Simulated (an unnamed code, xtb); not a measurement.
One start relaxed at several levels (xtb for GFN2-xTB, else the unnamed code in def2-TZVP; the unnamed code runs restricted): Cu2Br2, start arrangement: one intended bridge.

```xyz
4

Cu    -0.6645    -1.6459    -1.3265
Cu     0.1513     0.0835     0.4938
Br     0.8953     0.5927     2.8563
Br    -0.3822     0.9697    -2.0235
```
Charge 0, spin multiplicity 1.

Bonds are judged by distance (1.2 times the sum of covalent radii, 1.32 for bridging hydrogen, 1.5 where pieces are held stiffly; atoms across a flat four-ring of two O, N, S or halogen bridges, and doubly bridged s-block atoms, are not joined).

```
level                first stationary point  lowering from it (kcal/mol)                                                   final structure  point group  Br–Cu bonds (Å)  lowest mode (cm⁻¹)  rough cost (core-s, shared machine)
-------------------  ----------------------  ---------------------------  ----------------------------------------------------------------  -----------  ---------------  ------------------  -----------------------------------
GFN2-xTB                            minimum                          0.0  planar, 4 bonds (2 Br with 2 neighbours, 2 Cu with 2 neighbours)          D2h            2.325                  71                                    -
B3LYP (VWN5)-D3(BJ)                 minimum                          0.0  planar, 4 bonds (2 Br with 2 neighbours, 2 Cu with 2 neighbours)          D2h   2.408 to 2.409                  65                                  400
```
